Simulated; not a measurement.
Reactions of `OBF`.

Gas-phase electronic energies from the program, PBE0-D4/def2-TZVP geometries. CCSD(T)/CBS adds triple-zeta CCSD(T) − MP2 to the extrapolated MP2 energy (def2 sets, frozen cores). This one scheme is used for every species. Functionals use def2-TZVPP. def2 core potentials past Kr. For Ge, Sb outer-core shells are correlated without core-valence functions, which leaves a few kJ/mol of doubt a bond. Scalar relativity is left out up to krypton. Each species was taken in one conformer, which may not be the lowest.

```
                                                 reaction  HF/CBS(def2) (kcal/mol)  PBE0-D4 (kcal/mol)  B2PLYP (kcal/mol)  CCSD/CBS(def2) (kcal/mol)  CCSD(T)/CBS(def2) (kcal/mol)
                              `OBF` + `BC` → `BCBO` + H–F                     39.0                31.3               34.4                       32.1                          31.3
                            `OBF` + `C=S` → `OBC=S` + H–F                     38.2                32.0               34.3                       32.4                          31.7
          `OBF` + `Cl[BH][SbH2]` → `FBBCl` + `[OH][SbH2]`                     45.0                47.6               46.3                       46.3                          46.6
   `OBF` + `SC[SiH2][SbH2]` → `O[BH][SbH2]` + `F[SiH2]CS`                     11.6                15.0               12.6                       12.2                          12.5
                                `OBF` + H₂S → `OBS` + H–F                     25.1                17.6               20.6                       19.3                          18.3
`OBF` + `O=CO[SiH2][SiH3]` → `OB(F)[SiH2][SiH3]` + `O=CO`                     27.1                19.0               23.0                       23.4                          23.0
                            `OBF` + `CCO` → `CCOBF` + H₂O                     -0.1                -0.6               -0.5                       -1.5                          -1.6
                    `OBF` + `N[SiH3]` → `N[SiH2]BF` + H₂O                     48.4                42.8               45.9                       43.6                          43.3
                            `OBF` + CH₃NH₂ → `CNBO` + H–F                     11.6                 6.1                8.1                        6.7                           6.2
        `OBF` + `CC[NH][GeH3]` → `OB(F)[NH][GeH3]` + `CC`                    -45.6               -43.3              -43.6                      -43.6                         -43.0
```

Largest T1 diagnostic: 0.016, for `C=S`.

Wall-clock times of runs on species here (2 to 13 atoms): PBE0-D4/def2-TZVPP single point (27 runs), 0.15 to 4.8 s each on 2 to 4 threads; CCSD(T)/def2-TZVPP single point (27 runs), 0.25 s to 4.2 min each on 2 to 4 threads, plus one NVIDIA H100 GPU for one of the runs; PBE0-D4/def2-TZVP relaxation (27 runs), 0.6 to 89 s each on 2 to 4 threads, plus one NVIDIA H100 GPU for one of the runs; PBE0-D4/def2-TZVP vibrational analysis (24 runs), 0.8 s to 2.7 min each on 2 to 4 threads, plus one NVIDIA H100 GPU for one of the runs. They ran on various AMD EPYC, Arm Neoverse and Intel Xeon processors (where recorded). Some hosts and some GPUs were shared, so the times are rough. The program was a development build.
